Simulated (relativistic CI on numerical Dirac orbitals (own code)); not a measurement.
## What each ingredient does to the levels of Ra⁷⁸⁺

Base calculation: Dirac-Coulomb-Breit CI, separate exchange-only KLI orbitals for each configuration, model QED (radiative potential, 1s self-energy scaled to tabulated hydrogen-like ionisation energies), unscaled Slater integrals.

Configuration list (outside the closed core 1s2): 2s2.2p6, 2s2.2p5.3s, 2s2.2p5.3p, 2s2.2p5.3d, 2s.2p6.3s, 2s.2p6.3p, 2s.2p6.3d, 2s2.2p5.4s, 2s2.2p5.4p, 2s2.2p5.4d, 2s2.2p5.4f, 2s2.2p4.3s2, 2s2.2p4.3s.3p, 2s2.2p4.3s.3d, 2s2.2p4.3p2, 2s.2p6.4s. Levels of other configurations are missing.

Variants: (1) configuration mixing switched off. Shifts of the energy above 2s2.2p6 1S_0, in eV, for the lowest level and the first level of each name with at least 55 % of one term (blank where a level changes its place among those of its configuration and J or its character, or is not in the variant):

| Level | Base | Δ(1) |
| --- | --- | --- |
| 2s2.2p6 1S_0 | 0.0 | 0.0 |
| 2s2.2p5.3s 3P°_2 | 11789.0 | -0.4 |
| 2s2.2p5.3s 1P°_1 | 11800.1 | -0.3 |
| 2s2.2p5.3p 3D_3 | 12862.3 | -0.6 |
| 2s2.2p5.3p 1P_1 | 12863.3 | -0.2 |
| 2s2.2p5.3p 3P_2 | 12879.4 | -0.6 |
| 2s2.2p5.3p 1S_0 | 12953.4 | +0.4 |
| 2s2.2p5.3d 3P°_0 | 13061.6 | -0.8 |
| 2s2.2p5.3d 3P°_1 | 13073.7 | -0.9 |
| 2s2.2p5.3d 3F°_4 | 13260.5 | -1.2 |
| 2s2.2p5.3d 3D°_3 | 13282.6 | -1.2 |
| 2s2.2p5.3d 1P°_1 | 13317.0 | -0.6 |
| 2s2.2p5.3s 3P°_0 | 14932.9 | 0.0 |
| 2s2.2p5.3s 3P°_1 | 14936.2 | -0.6 |
| 2s2.2p5.3p 3D_1 | 15123.1 | -0.6 |
| 2s2.2p5.3p 3P_0 | 15189.8 | +1.0 |
| 2s.2p6.3s 3S_1 | 15574.1 | +0.8 |
| 2s.2p6.3s 1S_0 | 15622.8 | -0.8 |
| 2s.2p6.3p 3P°_1 | 15776.9 | -0.8 |
| 2s.2p6.3p 3P°_0 | 15778.5 | -2.5 |
| 2s2.2p5.3d 3F°_2 | 16216.3 | -1.2 |
| 2s.2p6.3p 3P°_2 | 16656.2 | -1.7 |

At this charge energies of transitions that change n are usually good to better than 1 %, and those within a shell (Δn = 0) to a few per cent.

Ionisation energy from the two ground configurations alone: base 22895.9 eV. The NIST ASD value (theoretical) is 22900 eV.

LS names give the leading component of a level, which can be under half, so a name can repeat, a term be missing and a line seem to break the LS rules.

Time and hardware: of two timed runs behind this, the shorter took 0.43 s of wall time and the longer 0.44 s, on one thread (processor not recorded).
